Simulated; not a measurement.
Reactions of CH6B2O2 (`BOC(B)O`).

Gas-phase electronic energies from the program, PBE0-D4/def2-TZVP geometries. CCSD(T)/CBS is the MP2 limit (def2-TZVPP, def2-QZVPP) plus CCSD(T) − MP2 in def2-TZVPP, frozen cores. This one scheme is used for every species, atoms too. DFT in def2-TZVPP. B3LYP here is the variant with VWN-RPA as its local correlation; programs differ in this. Open shells (•) are unrestricted, without spin–orbit coupling. Spin–orbit coupling would lower the free atoms: a little for B, C, O. def2 core potentials past Kr. Bonds to Br, Ge, Sn are less sure, by a few kJ/mol each and by 10 to 20 or more in all where they break to atoms, as the def2 sets lack core-valence functions. Scalar relativity is left out up to krypton. One conformer a species, not always the lowest. Close contacts that the SMILES don't draw, and that count in the energies: B···O 1.72 Å in `BOC(B)O`; O···B 1.66 Å in `BC(O)O`; Br···B 2.28 Å in `BC(F)Br`.

```tsv
reaction	CCSD(T)/CBS(def2) (kcal/mol)
`BOC(B)O` + `[CH3][SnH3]` → `[BH2][SnH2][CH3]` + `BC(O)O`	31.8
`BOC(B)O` + `B[SiH2]F` → `B[SiH](B)F` + `BC(O)O`	33.5
`BOC(B)O` + CH₃SH → `BSC` + `BOCO`	-32.6
`BOC(B)O` → 2 B• + C• + 6 H• + 2 O•	984.0
`BOC(B)O` + GeH₄ → `B[CH](O)[GeH3]` + `BO`	-17.4
`BOC(B)O` + `OC[SiH2]Cl` → `BOC[SiH2]Cl` + `BC(O)O`	?
`BOC(B)O` + `CCO` → `BOCC` + `BC(O)O`	?
`BOC(B)O` + H₂ → `BOCO` + BH₃	?
`BOC(B)O` + H₂O → `BOC(O)O` + BH₃	2.3
`BOC(B)O` + `FCBr` → `BC(F)Br` + `BOCO`	-12.7
```

(1) Fill in the missing values. (Best estimate.)

Largest T1 diagnostic: 0.014, for `BOC(B)O`.

Answers

(1) The program gave: `BOC(B)O` + `OC[SiH2]Cl` → `BOC[SiH2]Cl` + `BC(O)O`: -6.4 kcal/mol; `BOC(B)O` + `CCO` → `BOCC` + `BC(O)O`: -7.3 kcal/mol; `BOC(B)O` + H₂ → `BOCO` + BH₃: -10.0 kcal/mol.

Wall-clock times of runs on species here (2 to 11 atoms): PBE0-D4/def2-TZVPP single point (22 runs), 0.05 to 19 s each; PBE0-D4/def2-TZVP relaxation (22 runs), 0.15 s to 2.3 min each; MP2/def2-QZVPP single point (16 runs), 4.7 s to 1.7 min each; PBE0-D4/def2-TZVP vibrational analysis (20 runs), 0.15 s to 7 min each. They ran on 2 to 4 threads of various Arm Neoverse and Intel Xeon processors (where recorded). Some hosts were shared, and the program was a development build.
